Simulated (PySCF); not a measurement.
This script is equivalent to a calculation on At (astatine, neutral).

```python
from pyscf import gto, scf, dft, mp, cc
import basis_set_exchange as bse
txt = bse.get_basis("cc-pVTZ-PP", elements=["At"], fmt="nwchem", header=False)
cut = txt.index("\nECP")
mol = gto.M(atom="At 0 0 0", charge=0, spin=1, symmetry="D2h",
            basis=gto.basis.parse(txt[:cut]),
            ecp={"At": gto.basis.parse_ecp(txt[cut:])})
mf = dft.UKS(mol, xc="B3LYP")
mf.irrep_nelec = {'Ag': (4, 4), 'B1g': (1, 1), 'B2g': (1, 1), 'B3g': (1, 1), 'B1u': (2, 2), 'B2u': (2, 2), 'B3u': (2, 1)}
mf.kernel()
```

**Question.** What total energy does it give?

**Answer.** -262.560 hartree (calculated).

**Question.** Which occupied shell lies highest, and where?

**Answer.** 6p β, at -7.178 eV.

**Question.** What is ⟨S²⟩, and what would a pure spin state give?

**Answer.** 0.752, against 0.75.

Energies and moments cover only the electrons outside the core potential. Spin-orbit coupling, absent here, splits the open shell strongly.

Time and hardware: the calculation behind this needed 0.82 s of wall time on one thread of Arm Neoverse V2. The host was shared with other jobs, which can slow a run. Work shared with other runs, such as the integrals, isn't counted.
